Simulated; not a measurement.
Gas-phase electronic energies from the program, PBE0-D4/def2-TZVP geometries. CCSD(T)/CBS adds triple-zeta CCSD(T) − MP2 to the extrapolated MP2 energy (def2 sets, frozen cores). Functionals use def2-TZVPP. B3LYP here is the variant with VWN-RPA as its local correlation; programs differ in this. Elements past krypton have def2 core potentials. For Sn outer-core shells are correlated without core-valence functions, which leaves a few kJ/mol of doubt a bond. Each species was taken in one conformer, which may not be the lowest.

`[CH3][SnH]([AlH2])[SiH3]` + `N[SiH](O)S` → `[CH3][SnH2][AlH2]` + `N[SiH](O)S[SiH3]`  (redistribution)

Is it downhill or uphill in electronic energy at CCSD(T)/CBS, and by how much? (Estimate.)

Computed: Downhill: ΔE = -28.5 kJ/mol.

What do these levels give: LDA (SPW92), BLYP-D4, B3LYP-D4, r2SCAN0, BHLYP, CCSD(T)/def2-TZVPP? (An estimate is asked.)

Computed: LDA (SPW92) -25.1, BLYP-D4 -27.2, B3LYP-D4 -29.1, r2SCAN0 -30.7, BHLYP -31.4, CCSD(T)/def2-TZVPP -29.6 kJ/mol.

Largest T1 diagnostic among the species: 0.012.

Leaving LDA and LC-ωPBE aside and taking each functional with its dispersion term where it has one, the values, not all of them listed here, spread over 16.7 kJ/mol, from B97M-V to PBE-D4. LDA lies −3.9 kJ/mol from PBE without D4. In def2-TZVPP, CCSD(T) changes the Hartree–Fock value by +7.3 kJ/mol (the triples alone add +0.0 kJ/mol) and MP2 changes it by +4.2 kJ/mol. From BLYP to BHLYP (50 % exact exchange), in def2-TZVPP and without D4, ΔE moves by −9.6 kJ/mol.

Wall times of runs on species here (9 to 13 atoms): BLYP-D4/def2-TZVPP single point (4 runs), 2.5 to 3.2 s each; PBE0-D4/def2-TZVPP single point (4 runs), 3.3 to 4.5 s each; B97M-V/def2-TZVPP single point (4 runs), 10 to 15 s each; PBE0-D4/def2-TZVP vibrational analysis (4 runs), 2.4 to 3.9 min each. They ran on 2 to 4 threads of various Arm Neoverse and Intel Xeon processors (where recorded). Some hosts were shared, and the program was a development build.
